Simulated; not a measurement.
Computed with an electronic-structure code on PBE0-D4/def2-TZVP structures; ΔE is electronic, products minus reactants. CBS: MP2 limit from def2 TZ/QZ plus the TZ coupled-cluster correction, frozen cores. This one scheme is used for every species. Functionals use def2-TZVPP. B3LYP here is the variant with VWN-RPA as its local correlation; programs differ in this. Scalar relativity is left out up to krypton. One conformer a species, not always the lowest.

Reaction (cleavage of the Zn–B bond): `C[BH][ZnH]` + `NCF` → `FC[NH][ZnH]` + `BC`

Q: Is it downhill or uphill in electronic energy at CCSD(T)/CBS, and by how much? (Estimate.)

A: the program gave: Downhill: ΔE = -12.2 kcal/mol.

Q: What do these levels give: PBE-D4, r2SCAN-D4, B3LYP-D4, ωB97X-V, B2PLYP, PBE, B3LYP, HF/def2-TZVPP, MP2/def2-TZVPP, SCS-MP2/def2-TZVPP, HF/CBS(def2), MP2/CBS(def2)? (An estimate is asked.)

A: Computed: PBE-D4 -9.2, r2SCAN-D4 -11.4, B3LYP-D4 -11.4, ωB97X-V -11.7, B2PLYP -12.5, PBE -9.0, B3LYP -11.1, HF/def2-TZVPP -12.8, MP2/def2-TZVPP -14.0, SCS-MP2/def2-TZVPP -13.9, HF/CBS(def2) -13.4, MP2/CBS(def2) -13.9 kcal/mol.

Largest T1 diagnostic among the species: 0.015.

Wall-clock times of runs on species here (7 to 8 atoms): PBE0-D4/def2-TZVPP single point (4 runs), 1.1 to 3.1 s each on 2 to 4 threads; PBE0-D4/def2-TZVP vibrational analysis (3 runs), 32 s to 1.7 min each on 2 threads. They ran on various Arm Neoverse and Intel Xeon processors (where recorded). Some hosts were shared, so the times are rough. The program was a development build.
